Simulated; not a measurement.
Minus the highest occupied eigenvalue as an estimate of the ionisation energy, Mn20+ to Mn24+. The LB94 potential has the -1/r tail that LDA and GGA lack but no energy functional. Calculated with a radial shooting solver on a logarithmic mesh with Libxc functionals: scalar-relativistic Kohn-Sham, LB94 model potential, spin-polarised, spherical densities, finite nucleus; open shells are filled with parallel spins first; Fermi nuclear charge, rms radius 3.7057 fm.

species  configuration   HOMO  -e(HOMO) (eV)  <r> (bohr)  IE, NIST (eV)       kind
Mn20+     [He] 2s2 2p1  2p up         1623.5       0.219           1643  semi-emp.
Mn21+         [He] 2s2     2s         1780.2       0.253           1789  semi-emp.
Mn22+         [He] 2s1  2s up         1876.4       0.250         1879.9     theory
Mn23+             [He]     1s         8094.8      0.0603         8140.8     theory
Mn24+              1s1  1s up         8517.2      0.0594         8572.0     theory

Reference values: NIST Atomic Spectra Database (exp. = measured, semi-emp. = semi-empirical, theory = theoretical value adopted there). Open shells are spherical and high-spin; term and fine-structure splittings are not resolved.

Timing: 5 timed runs behind this took 0.02 to 0.06 s of wall time each (median 0.05 s), on one thread (processor not recorded).
